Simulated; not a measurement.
Results of a calculation; reference values are marked as such.
Ionisation ladder of rutherfordium, from Rf I to Rf XIII. Each ion is in the ground configuration listed by NIST, and IE = E(next ion) - E(this ion). Level of theory: scalar-relativistic Kohn-Sham, PBEsol, spin-polarised, spherical densities, finite nucleus; open shells are filled with parallel spins first (spin-orbit coupling, left out, can overturn this in heavy ions); Fermi nuclear charge, rms radius 5.95 fm (estimated from 0.836 A^(1/3) + 0.57 fm) (a radial shooting solver on a logarithmic mesh with Libxc functionals).

species      configuration  E (hartree)  IE, Delta-SCF (eV)  <r> HOMO (bohr)  IE, NIST (eV)    kind  error (eV)
Rf I     [Rn] 5f14 6d2 7s2  -38452.1887               5.988             2.78           6.02  theory      -0.032
Rf II    [Rn] 5f14 6d1 7s2  -38451.9687              13.929             2.43          14.35  theory      -0.421
Rf III       [Rn] 5f14 7s2  -38451.4568              23.837             2.82          23.84  theory      -0.003
Rf IV        [Rn] 5f14 7s1  -38450.5808              32.168             2.69          31.87  theory      +0.298
Rf V             [Rn] 5f14  -38449.3986              65.675            0.930             64  theory      +1.675
Rf VI            [Rn] 5f13  -38446.9851              85.039            0.906             77  theory      +8.039
Rf VII           [Rn] 5f12  -38443.8600              105.43            0.885            102  theory        +3.4
Rf VIII          [Rn] 5f11  -38439.9855              126.76            0.867            119  theory        +7.8
Rf IX            [Rn] 5f10  -38435.3273              148.93            0.849            146  theory        +2.8
Rf X              [Rn] 5f9  -38429.8541              171.90             1.27            169  theory        +2.9
Rf XI             [Rn] 5f8  -38423.5367              195.61             1.24            193  theory        +2.6
Rf XII            [Rn] 5f7  -38416.3483              226.18             1.22            225  theory        +1.2
Rf XIII           [Rn] 5f6  -38408.0362              251.73             1.19            244  theory        +7.7

Reference values: NIST Atomic Spectra Database (exp. = measured, semi-emp. = semi-empirical, theory = theoretical value adopted there). The ionisation energy per charge of the ion left behind rises most, in proportion, at Rf V ([Rn] 5f14), from 8.042 to 13.135 eV. Open shells are spherical and high-spin; term and fine-structure splittings are not resolved. Spin-orbit splitting is averaged out at the scalar-relativistic level.

Cost: 14 timed runs behind this took 0.3 to 0.37 s of wall time each (median 0.33 s), on one thread (processor not recorded).
